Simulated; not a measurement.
Basis sets compared for Ga(NH3)Me3 (C₃H₁₂GaN). Charge 0, multiplicity 1. Geometry PBE-D4/def2-SVP. The program on 4 threads of Arm Neoverse V2 on a shared host; times are rough, and most runs start from earlier orbitals.

| atom | x (Å) | y (Å) | z (Å) |
| --- | --- | --- | --- |
| C1 | 1.5167 | 1.0956 | 0.9144 |
| C2 | -1.7798 | 1.0793 | -0.0619 |
| C3 | 0.5664 | -0.6337 | -1.9011 |
| Ga4 | 0.0547 | 0.2780 | -0.1891 |
| N5 | -0.2990 | -1.5200 | 1.0340 |
| H6 | -1.0726 | -2.0848 | 0.6588 |
| H7 | -0.5399 | -1.2753 | 2.0037 |
| H8 | 0.5334 | -2.1234 | 1.0675 |
| H9 | 1.8765 | 2.0331 | 0.4393 |
| H10 | 2.4000 | 0.4285 | 1.0098 |
| H11 | 1.1778 | 1.3658 | 1.9373 |
| H12 | -1.8127 | 2.0489 | -0.6031 |
| H13 | -2.0785 | 1.2909 | 0.9872 |
| H14 | -2.5596 | 0.4325 | -0.5177 |
| H15 | -0.2385 | -1.2956 | -2.2864 |
| H16 | 1.4917 | -1.2401 | -1.8004 |
| H17 | 0.7635 | 0.1204 | -2.6925 |

Binding counts from free atoms (C triplet, Ga doublet, N quartet, H doublet) in the same basis, without a counterpoise term.

```json
{"level": "PBE-D4/def2-SVP", "functions": "148", "energy (Eh)": "-2100.2625", "HOMO (eV)": "-5.36", "LUMO (eV)": "-0.36", "binding per atom (eV)": "3.67", "wall time": "1.3 s"}
{"level": "PBE0-D4/def2-SVP", "functions": "148", "energy (Eh)": "-2100.3412", "HOMO (eV)": "-6.63", "LUMO (eV)": "0.53", "binding per atom (eV)": "3.64", "wall time": "1.8 s"}
```

**Question.** Estimate the rows for PBE-D4/def2-TZVP (with forces), PBE0-D4/def2-TZVP.

**Answer.** 
```json
{"level": "PBE-D4/def2-TZVP (with forces)", "functions": "244", "energy (Eh)": "-2100.7122", "HOMO (eV)": "-5.51", "LUMO (eV)": "-0.88", "binding per atom (eV)": "3.65", "wall time": "2.7 s"}
{"level": "PBE0-D4/def2-TZVP", "functions": "244", "energy (Eh)": "-2100.7825", "HOMO (eV)": "-6.73", "LUMO (eV)": "-0.05", "binding per atom (eV)": "3.61", "wall time": "3.5 s"}
```
